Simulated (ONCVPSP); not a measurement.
# Building the ONCV potential for gallium (PBE, scalar-relativistic).

gallium (Ga), optimised norm-conserving Vanderbilt (ONCV), made with ONCVPSP 4.0.1 (PBE, scalar-relativistic). Core [Ar] 3d10, reference 4s1.75 4p1.25. Waves: 4s: rc 2.10 bohr, ncon 4, nbas 8, qcut 2.4 1/bohr, 2 projectors, debl 2 Ha; 4p: rc 2.45 bohr, ncon 5, nbas 10, qcut 2.7 1/bohr, 2 projectors, debl 2.5 Ha; d scattering state at 0.17 Ha: rc 2.30 bohr, ncon 3, nbas 6, qcut 4.5 1/bohr, 3 projectors, debl 0.6 Ha. Local part: polynomial inside 1.40 bohr (lpopt 5, dvloc0 -1 Ha). Core correction: Teter function, fcfact 4.5, rcfact 1.3.

Results:

| Item | Value |
| --- | --- |
| Cutoffs needed | 30 Ha and 39 Ha (the cutoffs (Ha) at which the residual kinetic energy of the hardest occupied pseudo-wave falls to 1 and 0.1 mHa per electron) |
| Ghost test | ghosts flagged at negative energy: d at -19.9 eV; GHOST(+) flagged for s at 74.4 eV, d at 486.6 eV; a true bound ghost makes a file unfit for plane-wave use |
| Largest excitation error | -109 meV (all-electron minus pseudo) for 4s1 4p0, out of 4 test configurations |
| rms error of d²Exc/dni dnj | 7.08 mHa without and 1.17 mHa with the model core |

Generation and tests took about 4.9 s on one core of a shared server CPU.
